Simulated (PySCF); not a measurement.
From one molecule to another.

First species: 3-pentanol, C₅H₁₂O.
Bonds: C1–C2, C2–C3, C3–O4, C3–C5, C5–C6. Hydrogens: H7, H8, H9 on C1; H10, H11 on C2; H12 on C3; H13 on O4; H14, H15 on C5; H16, H17, H18 on C6.

Second species: C4H10OP2.
InChI=1S/C4H10OP2/c5-7-3-1-6-2-4-7/h6-7H,1-4H2

Levels: CAM-B3LYP/def2-SVPD for HOMO energy, LUMO energy, HOMO–LUMO gap and static isotropic polarisability; TDDFT CAM-B3LYP/def2-SVPD for lowest singlet excitation; TDA CAM-B3LYP/def2-SVPD for lowest triplet excitation (Tamm–Dancoff). Geometries: GFN2-xTB. Each species is one conformer at its optimised geometry, gas phase, non-relativistic unless stated. Electronic properties by PySCF.

Dipoles, sizes and rotational constants follow the conformer. The torsions of the flexible species, by atom-mapped SMILES:
- `[CH3:1][CH2:2][CH:3]([OH:4])[CH2:5][CH3:6]`: C1–C2–C3–O4 -60°, C2–C3–C5–C6 -176°, H–O4–C3–C2 -62°

The conformers of `O=[PH]1CCPCC1` aren't listed.

(1) Which of the two has the higher HOMO energy, and by how much?

(2) Which has the higher HOMO–LUMO gap?

(3) Which of the two has the higher S1 energy, and by how much?

(4) Which of the two has the higher LUMO energy, and by how much?

(5) Which of the two has the higher T1 energy, and by how much?

(6) Which has the higher static isotropic polarisability?

## Answers

(1) The second: -8.48 eV against -9.23 eV, a difference of 0.75 eV.

(2) The first: 10.46 eV against 9.52 eV, a difference of 0.94 eV.

(3) The first: 7.08 eV against 6.55 eV, a difference of 0.53 eV.

(4) The first: 1.23 eV against 1.04 eV, a difference of 0.19 eV.

(5) The first: 6.80 eV against 5.41 eV, a difference of 1.39 eV.

(6) The second: 93.1 au against 67.2 au, a difference of 25.9 au.

On the first: The polarisability is 9.96 Å³ as a volume (1 au = 0.148185 Å³), or 1.34 au for each of the 50 electrons. The principal polarisabilities are 61.5, 63.0 and 77.1 au; their mean is the isotropic value.

On the second: No computed singlet falls in the visible range (750 to 380 nm, 1.65 to 3.26 eV); S1 lies 3.29 eV above its blue end. The 8 singlets span 6.55 to 7.87 eV, and their oscillator strengths add up to 0.26.

Time and hardware: of two timed runs behind this (TDDFT CAM-B3LYP/def2-SVPD; inputs of 17 to 18 atoms), the shorter needed 46 s of wall time and the longer 2.2 min, on one thread (processor not recorded).
